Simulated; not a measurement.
The numbers below are computed, except where a source is named.
Q: Cm VI, configuration [Rn] 5f5. Level of theory: scalar-relativistic Kohn-Sham, PBE, spin-polarised, spherical densities, finite nucleus; open shells are filled with parallel spins first (spin-orbit coupling, left out, can overturn this in heavy ions); Fermi nuclear charge, rms radius 5.8153 fm (a radial shooting solver on a logarithmic mesh with Libxc functionals). Some entries of the table are withheld. Estimate them.

orbital  occ.  eigenvalue (hartree)  <r^2> (bohr^2)
1s down     1             -4731.908       0.0002317
1s up       1             -4731.908       0.0002317
2s up       1             -901.4498        0.003441
2s down     1             -901.4491        0.003441
2p up       3             -738.1421        0.003149
2p down     3             -738.1414        0.003149
3s up       1             -232.5123         0.02205
3s down     1             -232.4870         0.02205
3p up       3             -187.6184         0.02404
3p down     3             -187.5918         0.02404
3d up       5             -151.0777         0.02010
3d down     5             -151.0569         0.02010
4s up       1             -62.45404          0.1008
4s down     1             -62.43805          0.1008
4p up       3             -47.80418          0.1189
4p down     3             -47.79099          0.1189
4d up       5             -33.90809          0.1291
4d down     5             -33.89335          0.1290
4f up       7             -19.51153          0.1249
4f down     7             -19.48755          0.1248
5s up       1             -15.95599          0.4202
5s down     1             -15.87589          0.4184
5p up       3             -11.32728          0.5360
5p down     3             -11.22340          0.5333
5d up       5              -6.66525          0.7239
5d down     5              -6.54164          0.7212
6s up       1              -4.10927           1.874
6s down     1              -3.99949           1.905
6p up       3              -2.89126             (1)
6p down     3              -2.81108             (2)
5f up       5              -2.36319             (3)
5f down     0              -2.23903             (4)

A: 
(1) 6p up <r^2> (bohr^2): 2.678
(2) 6p down <r^2> (bohr^2): 2.744
(3) 5f up <r^2> (bohr^2): 1.416
(4) 5f down <r^2> (bohr^2): 1.460

Run time: the run behind this took 0.36 s of wall time on one thread (processor not recorded).
